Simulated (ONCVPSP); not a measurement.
## LDA (Perdew-Zunger) ONCV dataset for Sn (Z = 50), fully relativistic all-electron reference.

tin, optimised norm-conserving Vanderbilt (ONCV), made with ONCVPSP 4.0.1 (LDA (Perdew-Zunger), fully relativistic). Core [Kr], reference 4d10 5s2 (charge +2). Waves: 5s: rc 2.00 bohr, ncon 4, nbas 7, qcut 3.7 1/bohr, 2 projectors, debl 1.1 Ha; p scattering state at 0.05 Ha: rc 1.50 bohr, ncon 3, nbas 8, qcut 6.6 1/bohr, 1 projector; 4d: rc 1.45 bohr, ncon 5, nbas 10, qcut 8.4 1/bohr, 2 projectors, debl 1.7 Ha. Local part: polynomial inside 1.40 bohr (lpopt 5, dvloc0 0 Ha). Core correction: Teter function, parameters optimised by the program.

Open shells are filled in proportion to 2j + 1.

**Question.** Does this generation succeed?

**Answer.** No. ONCVPSP 4.0.1 stopped with "ERROR pspot: first pseudo wave function has node, program will stop": the optimised pseudo-wave of the first projector has a node, so the radial equation cannot be inverted for a potential. It happened in the s channel.

Cost: the ONCVPSP run behind this lasted 0.24 s of wall time on one thread (processor not recorded).
